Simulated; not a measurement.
Species: Ac10+. Configuration: [Xe] 4f14 5d10 6s1.

Method: scalar-relativistic Kohn-Sham, PBE, spin-polarised, spherical densities, finite nucleus; open shells are filled with parallel spins first (spin-orbit coupling, left out, can overturn this in heavy ions); Fermi nuclear charge, rms radius 5.6697 fm; computed with a radial shooting solver on a logarithmic mesh with Libxc functionals.

Energy parts (hartree):
total: -25667.8398
kinetic: 29765.9836
electron-nucleus: -64229.5028
Hartree: 9236.0190
exchange-correlation: -440.3396

Orbitals (lengths in bohr, moments of r in powers of bohr; r(max) is where P^2 peaks):
| orbital | occ. | eigenvalue (hartree) | r(max) |
|---|---|---|---|
| 1s up | 1 | -3936.748 | 0.008618 |
| 1s down | 1 | -3936.745 | 0.008618 |
| 2s up | 1 | -730.8345 | 0.05080 |
| 2s down | 1 | -730.8330 | 0.05080 |
| 2p up | 3 | -614.8955 | 0.04303 |
| 2p down | 3 | -614.8940 | 0.04303 |
| 3s up | 1 | -185.9084 | 0.1435 |
| 3s down | 1 | -185.9067 | 0.1435 |
| 3p up | 3 | -153.4181 | 0.1455 |
| 3p down | 3 | -153.4164 | 0.1455 |
| 3d up | 5 | -123.6905 | 0.1188 |
| 3d down | 5 | -123.6889 | 0.1188 |
| 4s up | 1 | -49.82283 | 0.3204 |
| 4s down | 1 | -49.82017 | 0.3204 |
| 4p up | 3 | -39.18569 | 0.3408 |
| 4p down | 3 | -39.18272 | 0.3408 |
| 4d up | 5 | -27.96071 | 0.3444 |
| 4d down | 5 | -27.95735 | 0.3444 |
| 4f up | 7 | -15.88637 | 0.3018 |
| 4f down | 7 | -15.88287 | 0.3018 |
| 5s up | 1 | -14.39758 | 0.6730 |
| 5s down | 1 | -14.39042 | 0.6731 |
| 5p up | 3 | -11.16249 | 0.7464 |
| 5p down | 3 | -11.15248 | 0.7463 |
| 5d up | 5 | -7.60926 | 0.8497 |
| 5d down | 5 | -7.59020 | 0.8485 |
| 6s up | 1 | -5.75208 | 1.384 |
| 6s down | 0 | -5.70112 | 1.383 |
| 6p up | 0 | -4.75951 | 1.575 |
| 6p down | 0 | -4.70884 | 1.577 |
| 7s up | 0 | -3.14871 | 2.524 |

The highest occupied level is 6s up at -156.52 eV. The density falls to 0.001 e/bohr^3 at r = 2.49 bohr. The electron density at the nucleus is 5.309e+06 e/bohr^3 (large components only). The spin density at the nucleus is 1298 e/bohr^3 (1s 4, 2s 1, 3s 0, 4s -0, 5s -2, 6s 1295). Spin moment in Bohr magnetons: 1. Summed over all electrons, <r^2> = 23.19 bohr^2, which gives a Langevin (diamagnetic) susceptibility term of -18.4 x 10^-6 cm^3/mol.

Cost: the run behind this took 0.44 s (wall time) on one thread (processor not recorded).
